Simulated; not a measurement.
Compare A (`CC(C)C(C)(C)S`) with its isomer B (`CCCCCSC`).

Program: an electronic-structure code. Geometries: PBE0-D4/def2-TZVP. ΔE: electronic, gas phase. CCSD(T)/CBS is the MP2 limit (def2-TZVPP, def2-QZVPP) plus CCSD(T) − MP2 in def2-TZVPP, frozen cores. Functionals use def2-TZVPP. B3LYP here is the variant with VWN-RPA as its local correlation; programs differ in this. One conformer a species, not always the lowest.

(1) Which isomer does CCSD(T)/CBS put lower? Give the gap. (Estimate.)

(2) Give E(B) − E(A) in kcal/mol with MP2/def2-TZVPP, B3LYP-D4, CCSD(T)/def2-SVP, HF/def2-TZVPP, CCSD/def2-TZVPP, BLYP-D4, B2PLYP. (Estimate.)

Largest T1 diagnostic: 0.009.

Results:

(1) The calculation gave: A, by 4.8 kcal/mol.

(2) Computed: MP2/def2-TZVPP 6.7, B3LYP-D4 2.2, CCSD(T)/def2-SVP 8.2, HF/def2-TZVPP -1.9, CCSD/def2-TZVPP 4.3, BLYP-D4 2.3, B2PLYP 1.8. The order is the other way round with HF/def2-TZVPP.

Leaving LDA and LC-ωPBE aside and taking each functional with its dispersion term where it has one, the values, not all of them listed here, spread over 2.2 kcal/mol, from B2PLYP to ωB97M-V. LDA lies +5.8 kcal/mol from PBE without D4. The D4 term adds +3.4 kcal/mol with B3LYP and +1.8 kcal/mol with PBE0; it sums over pairs of atoms, weighted by their polarisabilities, and B3LYP, whose exchange is more repulsive, gets the larger term.

Wall-clock times of runs on species here (21 atoms): CCSD(T)/def2-SVP single point (2 runs), 2.8 to 4.2 s each; PBE0-D4/def2-TZVP relaxation (2 runs), 17 to 40 s each. They ran on one NVIDIA H100 GPU, with 2 threads of AMD EPYC 7R13. The hosts and some GPUs were shared, so the times are rough. The program was a development build.
